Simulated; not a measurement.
The numbers below are computed, except where a source is named.
Species: Ni V. Configuration: [Ne] 3s1.75 3p6 3d6 4p0.25 (fractional occupations, a model configuration). Level of theory: non-relativistic Kohn-Sham, PBE, spin-polarised, spherical densities, point nucleus; open shells are filled with parallel spins first (a radial shooting solver on a logarithmic mesh with Libxc functionals).

Local quantities along the radius. ELF = 1/(1 + alpha^2) is the electron localisation function; alpha = (tau - tau_W)/tau_unif compares the Pauli kinetic energy density with that of the uniform gas (summed over spins); s = |grad rho|/(2 (3 pi^2)^(1/3) rho^(4/3)) is the reduced gradient; 4 pi r^2 rho is in e/bohr.

r (bohr)	ELF	alpha	s	4 pi r^2 rho
0.001787	1.000	0.01508	0.3804	0.5421
0.002327	1.000	0.01570	0.3842	0.8917
0.00303	1.000	0.01655	0.3892	1.454
0.003946	1.000	0.01774	0.3957	2.341
0.005097	1.000	0.01935	0.4042	3.663
0.006637	1.000	0.02174	0.4156	5.698
0.008642	0.999	0.02532	0.4309	8.636
0.01125	0.999	0.03089	0.4515	12.66
0.01465	0.998	0.04004	0.4793	17.76
0.01908	0.997	0.05616	0.5170	23.56
0.02484	0.992	0.08705	0.5681	29.10
0.03209	0.978	0.1496	0.6331	32.82
0.04179	0.918	0.2982	0.7121	33.54
0.05441	0.702	0.6519	0.7706	31.00
0.07085	0.375	1.290	0.7070	27.54
0.09226	0.291	1.560	0.4637	27.22
0.1201	0.494	1.012	0.2982	31.94
0.1564	0.747	0.5816	0.3468	37.54
0.2021	0.812	0.4806	0.5035	36.49
0.2631	0.637	0.7542	0.7060	26.99
0.3426	0.237	1.793	0.6713	17.53
0.4461	0.309	1.497	0.2645	16.45
0.5809	0.690	0.6705	0.2827	19.55
0.7564	0.785	0.5236	0.5024	17.59
0.985	0.684	0.6799	0.8224	10.46
1.272	0.382	1.271	1.321	4.278
1.657	0.093	3.121	2.094	1.234
2.157	0.027	5.965	2.853	0.3289
2.809	0.025	6.182	4.023	0.09556
3.658	0.014	8.507	8.202	0.02028
4.763	0.001	28.72	23.54	0.001887

On this mesh the ELF has minima near r = 0.092, 0.39 bohr, which separate the shells, and maxima near 0.20 (0.81), 0.76 (0.78).

The run behind this took 0.18 s on one thread of Arm Neoverse N1. The host was shared with other jobs, which can slow a run.
